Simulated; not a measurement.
Species: C₇H₁₅, net charge 0, doublet state. It need not be the lowest isomer of its formula. SMILES: [CH2]C(C(C)(C)C)C
Coordinates optimised at B3LYP-D3(BJ)/def2-TZVP:
```
C
C 1 1.5324
H 2 1.0909 1 111.78
H 2 1.0914 3 108.15 1 -122.63
H 2 1.0923 3 107.48 4 -116.27
C 1 1.5336 2 109.47 3 58.75
H 6 1.0900 1 112.15 2 -55.21
H 6 1.0922 7 107.40 1 -121.14
H 6 1.0929 7 108.11 8 -116.00
C 1 1.5343 2 109.10 3 177.03
H 10 1.0903 1 111.58 2 57.16
H 10 1.0920 11 107.79 1 121.37
H 10 1.0930 11 108.08 12 116.24
C 1 1.5763 2 111.19 3 -62.84
H 14 1.0984 1 104.34 2 -179.78
C 14 1.4890 15 107.72 1 -120.36
H 16 1.0806 14 121.59 15 38.66
H 16 1.0820 17 117.58 14 -176.94
C 14 1.5334 15 107.69 16 -118.60
H 19 1.0892 14 112.25 15 -59.02
H 19 1.0909 20 107.69 7 -164.48
H 19 1.0917 20 108.12 21 -115.80
```
Charge 0, spin multiplicity 2.

Property: atomisation energy (electronic, to ground-state atoms), in kJ/mol. Cores are frozen in the correlated levels unless marked. UHF or UKS for open shells. No spin-orbit coupling. Non-relativistic. The coupled-cluster limit lacks core correlation, which all-electron functionals hold. CBS(X,Y): correlation extrapolated as X^-3; Hartree-Fock from the larger set. The bracket is a focal-point correction in the basis named.

| level | program | atomisation energy (kJ/mol) |
|---|---|---|
| PBE0-D3(BJ)/def2-TZVPD | unnamed code + dftd3 | 8758.1 |
| BHLYP-D3(BJ)/def2-TZVPD | unnamed code + dftd3 | 8531.4 |
| HSE06/def2-TZVPD | unnamed code | 8718.2 |
| MP2/cc-pVDZ | unnamed code | 8197.1 |
| CCSD/6-31G | unnamed code | 7597.8 |
| CCSD/6-31G* | unnamed code | 7928.1 |
| RI-MP2/CBS(cc-pVTZ,cc-pVQZ)+[CCSD(T)-MP2]/cc-pVTZ | unnamed code | 8692.0 |
